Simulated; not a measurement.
Pb II, configuration [Xe] 4f14 5d10 6s1 6p1 6d1 (not the ground configuration). Calculated with a radial shooting solver on a logarithmic mesh with Libxc functionals: Dirac Kohn-Sham, PBE, spin-unpolarised, spherical densities, point nucleus; open shells are shared between the two j in proportion to 2j + 1.

Radial electron density D(r) = 4 pi r^2 rho(r):

r (bohr)  D(r) (e/bohr)
0.003652          65.97
0.00432           77.38
0.005069          88.46
0.005949          99.08
0.007037          108.8
0.008258          115.9
0.009691          119.9
0.01137           120.4
0.01345           117.5
0.01579           112.7
0.01853           108.1
0.02192           106.5
0.02572           110.6
0.03018           120.8
0.0357            135.6
0.0419            148.5
0.04916           154.1
0.0577            149.1
0.06825           135.6
0.08009           124.1
0.09399           122.9
0.1112            133.8
0.1305            144.3
0.1531            140.6
0.1811            117.8
0.2126            92.58
0.2494            82.05
0.2927            88.80
0.3463            97.28
0.4063            90.30
0.4768            69.17
0.5641            45.77
0.6619            32.33
0.7768            26.99
0.9189            23.84
1.078             19.49
1.265             14.05
1.485             9.078
1.757             5.325
2.061             3.107
2.419             1.814
2.862             1.058
3.358            0.6645
3.941            0.4467
4.662            0.3126
5.471            0.2198
6.42             0.1394
7.534           0.07437
8.912           0.03023
10.46          0.009603
12.27          0.002158
14.52         0.0002929

D(r) has 4 maxima, at r = 0.0108, 0.0496, 0.137, 0.352 bohr, and minima at 0.0212, 0.0882, 0.249 bohr, inside which lie 2.03, 11.05, 29.99 electrons.

The run behind this took 0.3 s of wall time on one thread (processor not recorded).
